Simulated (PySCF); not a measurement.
Mean polarisability (bohr³) of eight silicon and germanium compounds: PBE beside CAM-B3LYP, computed with PySCF for isolated molecules in the bases named; differences from unrounded values. The eight are the first of their class met in an unordered collection, after screening for sound electronic states; none was chosen by its value. Each molecule has one DFT geometry for both levels.

```
molecule                                                       basis  CAM-B3LYP         PBE  difference
--------------------------------------------------------  ----------  ---------  ----------  ----------
C₃H₆F₂Si, SMILES F[C@H]1C[C@H]1[SiH2]F                     def2-TZVP       56.7        59.5         2.8
C2H6FNOSi, SMILES N[Si]1(F)COC1                            def2-TZVP       55.3        58.8         3.5
Si(Cl)2(vinyl)(OH) (C₂H₄Cl₂OSi), SMILES C=C[Si](O)(Cl)Cl   def2-TZVP       72.3  (withheld)  (withheld)
C4H8OSi, SMILES OCC[SiH2]C#C                               def2-TZVP       74.6        78.5         3.9
H7NSSi2, SMILES N[SiH2]S[SiH3]                             def2-TZVP       79.7  (withheld)  (withheld)
C₂H₅FO₂Si, SMILES C[Si@H](F)C(=O)O                         def2-TZVP       53.7        57.2         3.5
Ge(H)3(OSiH3) (GeH6OSi), SMILES [SiH3][O][GeH3]           def2-TZVPD       62.2        65.8         3.6
Si(H)(F)(Cl)(OMe) (CH4ClFOSi), SMILES CO[SiH](F)Cl         def2-TZVP       49.6  (withheld)  (withheld)
```

Q: Fill in the missing entries. (Estimate from the structure and the level; the computed values follow.)

A: 
- H7NSSi2, SMILES N[SiH2]S[SiH3], PBE: 84.2
- H7NSSi2, SMILES N[SiH2]S[SiH3], difference: 4.5
- Si(Cl)2(vinyl)(OH) (C₂H₄Cl₂OSi), SMILES C=C[Si](O)(Cl)Cl, PBE: 75.7
- Si(Cl)2(vinyl)(OH) (C₂H₄Cl₂OSi), SMILES C=C[Si](O)(Cl)Cl, difference: 3.4
- Si(H)(F)(Cl)(OMe) (CH4ClFOSi), SMILES CO[SiH](F)Cl, PBE: 52.3
- Si(H)(F)(Cl)(OMe) (CH4ClFOSi), SMILES CO[SiH](F)Cl, difference: 2.7

PBE lies below CAM-B3LYP in 0 and above it in 8 of the eight; the mean signed difference is 3.5 and the largest 4.5 bohr³.
